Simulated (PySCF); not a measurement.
## 33S chemical shifts

[PySCF 2.14.0 with density-fitted response routines: PBE0/pcSseg-1 with gauge-including orbitals; structure optimised with GFN2-xTB; fast rotation and ring inversion assumed for equivalent nuclei; one conformer; isolated molecule; no relativistic terms]

Shieldings were converted by a linear fit to measured shifts: 33S: δ = 158.28 − 0.937σ (rms 33.3 ppm, 20 shifts vs sulfate, solution or neat liquid). Occasional misses reach two or three times the rms, and more in compound classes unlike the fitted ones.

Q: Give the 33S shifts of `CO[Si@@H](OC=O)SC`, `CC(=O)[SiH2][C@H]1[SiH2][SiH2]S1`.

A: 
```json
{"compound": "CO[Si@@H](OC=O)SC", "environment": "sulfur bonded to C, Si", "δ (ppm)": "-469"}
{"compound": "CC(=O)[SiH2][C@H]1[SiH2][SiH2]S1", "environment": "sulfur bonded to C, Si, in a 4-membered ring", "δ (ppm)": "-473"}
```

Q: Match the shifts 16, -92, -133, -388, -434 ppm to `CC(=O)[Si@@H]1[SiH2]S[C@H]1[SiH3]`, `C=CS[Si@H](C[SiH3])C(F)(F)F`, `COCOC(=S)O[SiH3]`, `C[S@@](=O)CC(=O)O[SiH3]`, `[SiH3]C(=C=S)c1ccccn1`.

A: 16: C[S@@](=O)CC(=O)O[SiH3] (sulfoxide sulfur); -92: [SiH3]C(=C=S)c1ccccn1 (thione sulfur); -133: COCOC(=S)O[SiH3] (thione sulfur); -388: C=CS[Si@H](C[SiH3])C(F)(F)F (sulfur bonded to C, Si); -434: CC(=O)[Si@@H]1[SiH2]S[C@H]1[SiH3] (sulfur bonded to C, Si, in a 4-membered ring).

Time and hardware: 7 timed runs behind this (PBE0/pcSseg-1 NMR shielding; inputs of 16 to 19 atoms) took 24 s to 2.3 min of wall time each (median 56 s), on one thread of various AMD EPYC, Arm Neoverse and Intel Xeon processors. The hosts were shared with other jobs, which can slow a run.
